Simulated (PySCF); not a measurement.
Removal energies of Rf⁶⁸⁺ from EOM-IP-GCCSD

Reference: closed-shell Rf⁶⁸⁺, [Kr]; one electron is removed. Calculated with PySCF 2.14, two-component X2C-1e with screened spin-orbit coupling, an uncontracted even-tempered set (17 s from 5.8 bohr⁻², ratio 2.6; 16 p from 7.6 bohr⁻², ratio 2.6; 11 d from 7.6 bohr⁻², ratio 2.6; 5 f from 7.8 bohr⁻², ratio 2.8); frozen [Ar] 3d10; the 110 highest virtual spinors dropped; of the others 74 kept and the rest restored at second order. No Breit or QED terms. Binding energies in eV.

```tsv
level	Koopmans
4p1/2	5732.7
4p3/2	5125.4
```

(1) How does correlation move these levels?

For comparison, the ionisation energy of Rf⁶⁸⁺ is 5130 ± 50 eV (theoretical estimate listed by NIST; NIST Atomic Spectra Database, ionization energies).

## Answers

(1) 4p1/2: second order 5732.2, EOM-CCSD 5732.0; 4p3/2: second order 5126.7, EOM-CCSD 5126.9.

Timing: the PySCF run behind this took 2.2 s of wall time on one thread of Arm Neoverse V2. The host was shared with other jobs, which can slow a run. Work shared with other runs, such as the integrals, isn't counted.
